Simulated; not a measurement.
Total energies of fac-V(acnac)3 (C₁₅H₂₄N₃O₃V) from the program at PBE-D4/def2-TZVP, gas phase (1 Eh = 27.2114 eV = 2625.5 kJ/mol). The reference geometry is relaxed at PBE-D4/def2-SVP.

```tsv
state	geometry	energy (Eh)
charge 0 triplet	reference	-1919.19730
charge 1 doublet	reference	-1918.99978
charge -1 quartet	reference	-1919.22085
charge -1 quartet	relaxed at PBE-D4/def2-SVP	-1919.22796
```

Single mean-field runs in def2-TZVP are fitted with def2-universal-jkfit.

Other spin states of the ions weren't run at this level and may lie lower.

(1) Work out the vertical ionisation energy to the doublet.

(2) Work out the vertical electron affinity, to the quartet.

(3) Give the fundamental gap IE − EA, the Mulliken electronegativity (IE + EA)/2 and the hardness (IE − EA)/2.

(4) How much does the charge -1 quartet relax, and what is the adiabatic electron affinity?

(1) E(charge 1 doublet) − E(charge 0 triplet) = -1918.99978 − (-1919.19730) = 0.19752 Eh = 5.37 eV. For comparison, −ε of the highest occupied level of the spin that leaves is 3.13 eV at this level, 2.24 eV less.

(2) E(charge 0 triplet) − E(charge -1 quartet) = -1919.19730 − (-1919.22085) = 0.02355 Eh = 0.64 eV. The basis lacks diffuse functions, which makes affinities too small.

(3) From the values in Eh: IE − EA = 0.19752 − 0.02355 = 0.17397 Eh = 4.73 eV; (IE + EA)/2 = 3.01 eV; (IE − EA)/2 = 2.37 eV.

(4) Relaxation: -1919.22085 − (-1919.22796) = 0.00711 Eh = 0.19 eV. Adiabatic electron affinity: 0.03066 Eh = 0.83 eV, without zero-point energy. 

At PBE-D4/def2-TZVP the highest occupied level of the charge -1 quartet lies above zero (up to 1.39 eV). By energy differences its removal costs 0.64 eV (vertical, to the charge 0 triplet, at PBE-D4/def2-TZVP); self-interaction error and the lack of diffuse functions both raise the level. At PBE-D4/def2-TZVP the highest occupied level of the relaxed charge -1 quartet lies above zero (up to 1.06 eV). By energy differences its removal costs 0.83 eV (each at its own geometry, to the charge 0 triplet, at PBE-D4/def2-TZVP); self-interaction error and the lack of diffuse functions both raise the level.   The singlet lies 0.45 eV above the triplet at this level but is left out (at the level of its geometry, restricted singlet, unstable towards broken spin symmetry).

Time and hardware: 4 timed runs behind this (PBE-D4/def2-TZVP single point; inputs of 46 atoms) needed 8 to 11 s of wall time each, on one NVIDIA H100 GPU, with 2 threads of AMD EPYC 7R13. Launch command: `dft run in.yaml --threads 2 --pin off --events-out ev --progress --plain --max-ram 20480MiB --backend cuda --devices 0, --max-vram 18GiB`. The hosts and some GPUs were shared with other jobs. The program was a development build.
